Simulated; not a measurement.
Gas-phase electronic energies from the program, PBE0-D4/def2-TZVP geometries. CCSD(T)/CBS is the MP2 limit (def2-TZVPP, def2-QZVPP) plus CCSD(T) − MP2 in def2-TZVPP, frozen cores. This one scheme is used for every species. Functionals use def2-TZVPP. B3LYP here is the variant with VWN-RPA as its local correlation; programs differ in this. Elements past krypton have def2 core potentials. For Ge, Te outer-core shells are correlated without core-valence functions, which leaves a few kJ/mol of doubt a bond. Scalar relativity is left out up to krypton. Each species was taken in one conformer, which may not be the lowest.

Reaction (redistribution): `[CH3][GeH2][TeH]` + `C[SiH2]O[SiH3]` → `C[SiH2][O][GeH2][CH3]` + `[SiH3][TeH]`

CCSD(T)/CBS gives +0.75 eV.

Problem. Another level gave +0.75 eV. Which?
A. B3LYP/def2-TZVPP
B. HF/def2-TZVPP
C. PBE/def2-TZVPP
D. MP2/def2-TZVPP

Solution. D. MP2/def2-TZVPP 0.75, HF/def2-TZVPP 0.84, PBE 0.69, B3LYP 0.79 eV.

Largest T1 diagnostic among the species: 0.011.

From PBE to PBE0 (25 % exact exchange), in def2-TZVPP and without D4, ΔE moves by +0.04 eV. In def2-TZVPP, CCSD(T) changes the Hartree–Fock value by −0.12 eV (the triples alone add −0.02 eV) and MP2 changes it by −0.09 eV.

CCSD(T)/CBS has its own doubt, a few kJ/mol and more with outer-core shells, so smaller differences from it don't rank the levels.

Wall-clock times of runs on species here (6 to 15 atoms): PBE0-D4/def2-TZVPP single point (4 runs), 1.9 to 6.5 s each on 2 to 4 threads, plus one NVIDIA H100 GPU for one of the runs; PBE0-D4/def2-TZVP vibrational analysis (3 runs), 53 s to 6.1 min each on 2 to 4 threads. They ran on AMD EPYC 7R13 or Arm Neoverse V1 (where recorded). Some hosts and some GPUs were shared, and the program was a development build.
